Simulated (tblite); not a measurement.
A tight-binding relaxation on `CC(C)(C)c1cnnnc1Cl`.

Computed with GFN2-xTB geometry optimisation, gas phase (tblite 0.8.0). Start geometry: from a force field or distance geometry. The input is one job of a driver script: a line of settings, then coordinates in Å.

Command:
```bash
OMP_NUM_THREADS=1 python probes_run.py task.json out
```

Input:
```
{"job": {"kind": "relax", "xc": "GFN2-xTB", "basis": "xTB"}, "charge": 0, "multiplicity": 1}
C     -1.226100     0.842600     1.108500
C     -0.619700     0.098300    -0.098500
C     -1.343600    -1.247700    -0.309200
C     -0.925700     0.969700    -1.347700
C      0.880700    -0.137200     0.131200
C      1.833600     0.384600    -0.723700
N      3.173100     0.220600    -0.589100
N      3.620000    -0.481200     0.415900
N      2.815600    -1.033100     1.278900
C      1.473100    -0.859700     1.141100
Cl     0.630300    -1.672000     2.398000
H     -0.699500     1.775900     1.311900
H     -2.287600     1.104500     0.923600
H     -1.226000     0.258600     2.028400
H     -1.354800    -1.878000     0.572700
H     -0.901500    -1.810800    -1.121200
H     -2.404600    -1.072100    -0.565700
H     -0.560300     0.486100    -2.259500
H     -0.476500     1.962600    -1.254700
H     -1.999900     1.109500    -1.457300
H      1.590400     0.995800    -1.584000
```

Output:
```
step      E/eV     max force
  0    -907.61397    2.188
  1    -907.73318    0.753
  2    -907.74747    0.245
  3    -907.75719    0.362
  4    -907.77128    0.440
  5    -907.78115    0.254
  6    -907.78686    0.136
  7    -907.79033    0.158
  8    -907.79298    0.137
  9    -907.79473    0.098
... (19 lines left out)
 29    -907.80198    0.022
 30    -907.80207    0.021
 31    -907.80215    0.031
 32    -907.80222    0.026
 33    -907.80228    0.014
 34    -907.80232    0.012
 35    -907.80236    0.022
 36    -907.80239    0.024
 37    -907.80243    0.013
 38    -907.80245    0.009
```

«max force» is the largest atomic force in eV/Å.

In short: energy lowered by 4.3 kcal/mol over 38 steps; largest atomic force 0.009 eV/Å at the end.

**Question.** Give the final coordinates.

**Answer.** 0.056 Å rms from the input after alignment:
```
atom  x, y, z in Å
C1    -1.2071    0.8385    1.1177
C2    -0.6336    0.1082   -0.1051
C3    -1.3262   -1.2480   -0.3023
C4    -0.9060    0.9675   -1.3451
C5     0.8467   -0.1191    0.1051
C6     1.8260    0.4046   -0.7438
N7     3.1237    0.2104   -0.5669
N8     3.5465   -0.4887    0.4242
N9     2.7311   -1.0181    1.2681
C10    1.4236   -0.8623    1.1474
Cl11   0.5381   -1.6588    2.3892
H12   -0.6807    1.7777    1.2778
H13   -2.2581    1.0580    0.9482
H14   -1.1251    0.2377    2.0171
H15   -1.2487   -1.8691    0.5837
H16   -0.8813   -1.7808   -1.1408
H17   -2.3798   -1.0883   -0.5165
H18   -0.5392    0.4884   -2.2501
H19   -0.4560    1.9535   -1.2529
H20   -1.9802    1.1004   -1.4507
H21    1.5774    1.0053   -1.6047
```

The run took 0.3 s on Arm Neoverse V2, one thread, shared host with 96 logical CPUs at a one-minute load of 25.
Labels such as C1 count atoms from 1, the log's own numbers from 0.
